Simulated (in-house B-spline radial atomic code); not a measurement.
Settings and results of a run for S²⁺. Level of theory: non-relativistic wB97X, spin-polarised, spherical fractional occupations, point nucleus; calculated with a radial B-spline atomic code at the basis-set limit.

Command:
```bash
python run_scf.py task.json out
```
Settings:
```
Z                16
configuration    [Ne] 3s2 3p2
hamiltonian      nr
method           wb97x
spin_polarised   True
```

Output (hartree, bohr):
```
 radial grid: 46 intervals, B-splines of order 8, outer radius 25.5556 bohr

 iter        energy (Eh)    residual
    1        -395.621748    2.49e-01
    2        -396.673413    8.84e-02
    3        -396.767413    2.77e-02
    4        -396.777848    8.54e-03
    5        -396.779184    3.63e-03
    6        -396.779332    3.69e-04
    7        -396.779333    4.00e-05
    8        -396.779333    5.13e-06
    9        -396.779333    7.04e-07
   10        -396.779333    7.82e-08

 total energy                      -396.77933
 kinetic                             396.4076
 electron-nucleus                   -931.6627
 Hartree                             163.2898
 exact exchange                       -5.6605
 exchange-correlation                -19.1536

 orbital      occ     eigenvalue          <r>       <r^2>       <1/r>       r_max
 1s up      1.000       -89.8787    0.0972453   0.0127138     15.5629      0.0637
 1s down    1.000       -89.8652     0.097231   0.0127097     15.5646      0.0637
 2s up      1.000        -9.0365     0.479234      0.2731     3.05647      0.3891
 2s down    1.000        -9.0274     0.479368    0.273075     3.05348      0.3894
 2p up      3.000        -7.0006     0.441609    0.243478     2.95874      0.3263
 2p down    3.000        -6.9830     0.442188    0.243952      2.9543      0.3269
 3s up      1.000        -1.6683      1.57802     2.84932    0.865578       1.376
 3s down    1.000        -1.5363      1.60095     2.94913    0.859348       1.362
 3p up      2.000        -1.1167      1.75367     3.56731    0.763697       1.494
```

Run time, properties included: 0.36 s on 1 thread of x86-64 server CPU (shared host).

Caution: exact exchange at fractional occupations of open shells leaves self-interaction of up to several eV.
